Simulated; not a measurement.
Consider the redistribution: `C#[C][Zr]([F])([Cl])[Cl]` + `[CH3][SnH]([NH2])[F]` → `[NH2][Zr]([F])([Cl])[Cl]` + `C#[C][SnH]([CH3])[F]`.

Program: an electronic-structure code. Geometries: PBE0-D4/def2-TZVP. ΔE: electronic, gas phase. CCSD(T)/CBS is the MP2 limit (def2-TZVPP, def2-QZVPP) plus CCSD(T) − MP2 in def2-TZVPP, frozen cores. DFT in def2-TZVPP. Elements past krypton have def2 core potentials. For Sn, Zr outer-core shells are correlated without core-valence functions, which leaves a few kJ/mol of doubt a bond. Each species was taken in one conformer, which may not be the lowest.

```json
{"species": "`C#[C][Zr]([F])([Cl])[Cl]`", "CAM-B3LYP energy (Eh)": "-1144.33438"}
{"species": "`[CH3][SnH]([NH2])[F]`", "CAM-B3LYP energy (Eh)": "-410.65153"}
{"species": "`[NH2][Zr]([F])([Cl])[Cl]`", "CAM-B3LYP energy (Eh)": "-1123.59713"}
{"species": "`C#[C][SnH]([CH3])[F]`", "CAM-B3LYP energy (Eh)": "-431.41355"}
```

Work out ΔE.

ΔE = (-1123.59713) + (-431.41355) − (-1144.33438) − (-410.65153) = -0.02477 Eh = -65.0 kJ/mol. CCSD(T)/CBS gives -62.1 kJ/mol.

Largest T1 diagnostic among the species: 0.016.

From PBE to PBE0 (25 % exact exchange), in def2-TZVPP and without D4, ΔE moves by −4.1 kJ/mol. Leaving LDA and LC-ωPBE aside and taking each functional with its dispersion term where it has one, the values, not all of them listed here, spread over 9.8 kJ/mol, from ωB97X-V to B97M-V. LDA lies −4.1 kJ/mol from PBE without D4. At CCSD(T), def2-SVP lies −7.8 kJ/mol from the extrapolated value and def2-TZVPP −0.7 kJ/mol.

Wall times of runs on species here (7 to 10 atoms): PBE0-D4/def2-TZVPP single point (4 runs), 1.9 to 4.4 s each; wB97X-V/def2-TZVPP single point (4 runs), 4.6 to 12 s each; MP2/def2-QZVPP single point (4 runs), 8.5 to 18 s each; CCSD(T)/def2-TZVPP single point (4 runs), 81 s to 4.9 min each. They ran on 4 threads of Arm Neoverse V1 (where recorded). Some hosts were shared, and the program was a development build.
